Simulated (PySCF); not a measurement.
**Spinor energies of Db⁶¹⁺ (dubnium, charge +61)**

Start: [Kr] 4d8; 4d3/2 filled at m_j = -3/2, -1/2, +1/2, +3/2; 4d5/2 filled at m_j = -1/2, +1/2, +3/2, +5/2. Calculated with PySCF 2.14 in an uncontracted even-tempered set (16 s from 11 bohr⁻², ratio 2.8; 14 p from 14 bohr⁻², ratio 2.8; 9 d from 14 bohr⁻², ratio 2.8; 3 f from 58 bohr⁻², ratio 3): generalised Hartree-Fock with the X2C-1e Hamiltonian and a Gaussian nucleus; one run each with spin-orbit coupling (SO) switched off, then screened by Boettger's factors.

| spinor shell | electrons | ε, spin-free (eV) | ε, screened SO (eV) | weight of nominal j (screened SO) | rms radius, screened SO (bohr) |
| --- | --- | --- | --- | --- | --- |
| 1s1/2 | 2 | -165375.8 | -165180.5 | 1.000 | 0.0123 |
| 2s1/2 | 2 | -35601.0 | -35536.8 | 1.000 | 0.0500 |
| 2p1/2 | 2 | -28780.5 | -34529.9 | 1.000 | 0.0412 |
| 2p3/2 | 4 | -28780.5 | -26973.4 | 1.000 | 0.0526 |
| 3s1/2 | 2 | -11928.0 | -11905.7 | 1.000 | 0.127 |
| 3p1/2 | 2 | -10051.0 | -11449.3 | 1.000 | 0.120 |
| 3d3/2 | 4 | -8720.3 | -8922.1 | 1.000 | 0.121 |
| 3d5/2 | 6 | -8720.3 | -8572.3 | 1.000 | 0.127 |
| 4s1/2 | 2 | -5389.2 | -5381.1 | 1.000 | 0.265 |
| 4p1/2 | 2 | -4712.9 | -5182.5 | 1.000 | 0.260 |
| 4p3/2 | 4 | -4712.9 | -4554.5 | 1.000 | 0.298 |
| 4d3/2 | 4 | -4198.9 | -4264.5 | 0.999 | 0.280 |
| 4d5/2 | 4 | -4198.9 | -4148.8 | 0.999 | 0.289 |

Task: Where does 3p3/2 lie, and what is the 3p spin-orbit splitting (screened SO)?

Result: At -9589.0 eV, 1860.3 eV above 3p1/2.

| quantity | spin-free | screened SO |
| --- | --- | --- |
| E (hartree) | -36490.98632 | -36716.65275 |
| M_J | 4 | 4 |
| ⟨J²⟩ | 20.000 | 20.000 |
| ⟨L²⟩ | 12.000 | 13.809 |
| ⟨S²⟩ | 2.000 | 2.108 |

Each row is a mean over spinors that exchange with the open shell spreads, by up to 30.882 eV (4p3/2).

Breit and QED terms are absent; they matter most for the inner s and p1/2 levels.

Densities and radii are taken from the X2C orbitals without a picture-change correction, which distorts them close to the nucleus.

Without spin-orbit coupling the j labels of p, d and f shells carry no meaning; the spin-free column gives the mean over the occupied spinors of each nl shell.

Timing: of two timed runs behind this, the shorter took 8.2 s of wall time and the longer 18 s, on one thread of Intel Xeon Platinum 8375C. The hosts were shared with other jobs, which can slow a run. Work shared with other runs, such as the integrals, isn't counted.
